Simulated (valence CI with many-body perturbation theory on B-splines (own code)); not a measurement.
The numbers below are computed, except where a source is named.
## From CI to CI+MBPT in Lr XXI

Level of theory: configuration interaction combined with many-body perturbation theory (CI+MBPT): five valence electrons over a frozen Dirac-Fock core [Xe] 4f14 5d10, radial functions for each j: 7 s, 7 p, 7 d, 7 f, 4 g, 2 h, with the one-electron correlation potential Σ1 (screened to all orders), the two-electron term Σ2, the three-electron term Σ3, Breit, model QED; selected single and double excitations, second order for the rest, scaled by the run's own slope (own B-spline code, finite nucleus).

No measured spectrum was set against this ion. As an estimate, terms of the open shell hold to a few per cent of their energy, and close levels can change places. Core correlation moves these levels by up to 21000 cm⁻¹, and in measured spectra 5 to 20 % of such shifts remained as error; rates that hang on mixing are uncertain with them. Among the levels kept, up to 550 cm⁻¹ of a level comes from second order outside the variational space, and about a tenth of that is noise between levels of different J, which matters for small intervals.

Each rung adds one term. CI alone is the Dirac-Coulomb CI over the frozen core; QED comes last and gives the full result, which names the levels. Energies are above (5f5/2^3 6s^2) J=9/2 on the same rung, in eV.

Levels are named by their leading jj configuration (3d3/2^4 stands for four electrons in 3d with j = 3/2), which in mixed levels can hold well under half, so a name can repeat and another be missing. Letters in brackets count levels of one name in rising energy.

| Level | CI alone | Σ1 | Σ2 | Σ3 | Breit | QED | Full |
| --- | --- | --- | --- | --- | --- | --- | --- |
| (5f5/2^3 6s^2) J=3/2 | 2.319 | +0.0024 | -0.0046 | +0.0380 | +0.0292 | +0.0021 | 2.386 |
| (5f5/2^2 5f7/2 6s^2) J=11/2 [a] | 3.271 | +0.1290 | +0.0932 | -0.0037 | -0.1102 | +0.0158 | 3.395 |
| (5f5/2^3 6s^2) J=5/2 | 4.016 | +0.0220 | -0.0970 | +0.0271 | +0.0125 | +0.0026 | 3.983 |
| (5f5/2^2 5f7/2 6s^2) J=9/2 [a] | 4.787 | +0.1241 | +0.1054 | -0.0109 | -0.0946 | +0.0153 | 4.927 |
| (5f5/2^2 5f7/2 6s^2) J=13/2 | 5.341 | +0.1653 | +0.0336 | -0.0031 | -0.1434 | +0.0230 | 5.416 |
| (5f5/2^2 5f7/2 6s^2) J=3/2 [a] | 5.354 | +0.1332 | +0.1241 | +0.0578 | -0.0770 | +0.0176 | 5.610 |
| (5f5/2^2 5f7/2 6s^2) J=5/2 [a] | 5.554 | +0.1301 | +0.0315 | +0.0084 | -0.0833 | +0.0162 | 5.657 |
| (5f5/2^2 5f7/2 6s^2) J=7/2 [a] | 5.782 | +0.1343 | +0.0799 | -0.0058 | -0.0953 | +0.0165 | 5.911 |
| (5f5/2^2 5f7/2 6s^2) J=15/2 | 6.848 | +0.1761 | -0.0905 | -0.0055 | -0.1595 | +0.0231 | 6.792 |
| (5f5/2^2 5f7/2 6s^2) J=7/2 [b] | 6.774 | +0.1479 | -0.0458 | +0.0151 | -0.0948 | +0.0174 | 6.814 |
| (5f5/2^2 5f7/2 6s^2) J=11/2 [b] | 7.702 | +0.1563 | -0.0443 | +0.0370 | -0.1185 | +0.0199 | 7.752 |
| (5f5/2^2 5f7/2 6s^2) J=3/2 [b] | 7.705 | +0.1384 | -0.0717 | +0.0467 | -0.0777 | +0.0171 | 7.758 |
| (5f5/2^2 5f7/2 6s^2) J=1/2 | 7.700 | +0.1449 | -0.0772 | +0.0699 | -0.0746 | +0.0200 | 7.783 |
| (5f5/2^2 5f7/2 6s^2) J=5/2 [b] | 7.751 | +0.1288 | -0.0654 | +0.0457 | -0.0656 | +0.0160 | 7.811 |
| (5f5/2^2 5f7/2 6s^2) J=9/2 [b] | 8.130 | +0.1971 | -0.0092 | +0.0070 | -0.1413 | +0.0229 | 8.206 |
| (5f5/2 5f7/2^2 6s^2) J=13/2 [a] | 8.174 | +0.2286 | +0.0612 | -0.0111 | -0.1899 | +0.0321 | 8.295 |
| (5f5/2 5f7/2^2 6s^2) J=9/2 [a] | 9.238 | +0.2447 | +0.1086 | -0.0128 | -0.1930 | +0.0304 | 9.416 |
| (5f5/2 5f7/2^2 6s^2) J=7/2 [a] | 9.398 | +0.2595 | +0.1769 | -0.0148 | -0.1915 | +0.0318 | 9.660 |
| (5f5/2 5f7/2^2 6s^2) J=15/2 | 9.692 | +0.2566 | -0.0822 | -0.0073 | -0.2283 | +0.0352 | 9.666 |

The middle columns are the shifts that each term adds.

(1) How does the ionisation energy move along the ladder, and which term matters most?

## Answers

(1) CI alone 433.87, + Σ1 436.44, + Σ2 439.22, + Σ3 439.06, + Breit 439.10, + QED 439.20 eV. The largest step is Σ2, 2.77 eV, with Σ1 about as large (2.58). NIST lists 459 ± 24 eV (theoretical).

The calculation behind this took 19 min on one thread of Intel Xeon at 2.3 GHz. The host was shared, so the time is rough.
